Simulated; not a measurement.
Species: the rutherfordium ion Rf4+. Configuration: [Rn] 5f14.

All-electron calculation, non-relativistic Kohn-Sham, PBE, spin-polarised, spherical densities, point nucleus; relativity is left out, which matters for an element this heavy. Program: a radial shooting solver on a logarithmic mesh with Libxc functionals.

Energy parts (Ry):
| part | energy |
|---|---|
| total | -68678.0101 |
| kinetic | 68665.9575 |
| electron-nucleus | -162701.5516 |
| Hartree | 26421.8137 |
| exchange-correlation | -1064.2296 |

Orbitals (lengths in bohr, moments of r in powers of bohr):
[
 {"orbital": "1s", "occ.": "2", "eigenvalue (Ry)": "-9527.087", "<r^4>": "1.998e-07", "<1/r>": "103.4"},
 {"orbital": "2s", "occ.": "2", "eigenvalue (Ry)": "-1695.928", "<r^4>": "0.00003064", "<1/r>": "24.66"},
 {"orbital": "2p", "occ.": "6", "eigenvalue (Ry)": "-1647.720", "<r^4>": "0.00001886", "<1/r>": "24.71"},
 {"orbital": "3s", "occ.": "2", "eigenvalue (Ry)": "-446.5776", "<r^4>": "0.0009484", "<1/r>": "9.818"},
 {"orbital": "3p", "occ.": "6", "eigenvalue (Ry)": "-422.3334", "<r^4>": "0.0008122", "<1/r>": "9.790"},
 {"orbital": "3d", "occ.": "10", "eigenvalue (Ry)": "-377.0222", "<r^4>": "0.0005048", "<1/r>": "9.757"},
 {"orbital": "4s", "occ.": "2", "eigenvalue (Ry)": "-121.7561", "<r^4>": "0.01674", "<1/r>": "4.558"},
 {"orbital": "4p", "occ.": "6", "eigenvalue (Ry)": "-110.0684", "<r^4>": "0.01677", "<1/r>": "4.489"},
 {"orbital": "4d", "occ.": "10", "eigenvalue (Ry)": "-88.14357", "<r^4>": "0.01633", "<1/r>": "4.357"},
 {"orbital": "4f", "occ.": "14", "eigenvalue (Ry)": "-57.37361", "<r^4>": "0.01409", "<1/r>": "4.162"},
 {"orbital": "5s", "occ.": "2", "eigenvalue (Ry)": "-29.21511", "<r^4>": "0.2612", "<1/r>": "2.195"},
 {"orbital": "5p", "occ.": "6", "eigenvalue (Ry)": "-24.33083", "<r^4>": "0.3031", "<1/r>": "2.107"},
 {"orbital": "5d", "occ.": "10", "eigenvalue (Ry)": "-15.58220", "<r^4>": "0.4403", "<1/r>": "1.915"},
 {"orbital": "5f", "occ.": "14", "eigenvalue (Ry)": "-4.94697", "<r^4>": "1.501", "<1/r>": "1.489"},
 {"orbital": "6s", "occ.": "2", "eigenvalue (Ry)": "-6.29296", "<r^4>": "6.416", "<1/r>": "0.9315"},
 {"orbital": "6p", "occ.": "6", "eigenvalue (Ry)": "-4.87451", "<r^4>": "9.749", "<1/r>": "0.8382"}
]

The highest occupied level is 6p at -66.321 eV. Virial ratio -V/T = 2.00018.

Time and hardware: the calculation behind this took 0.4 s of wall time on one thread (processor not recorded).
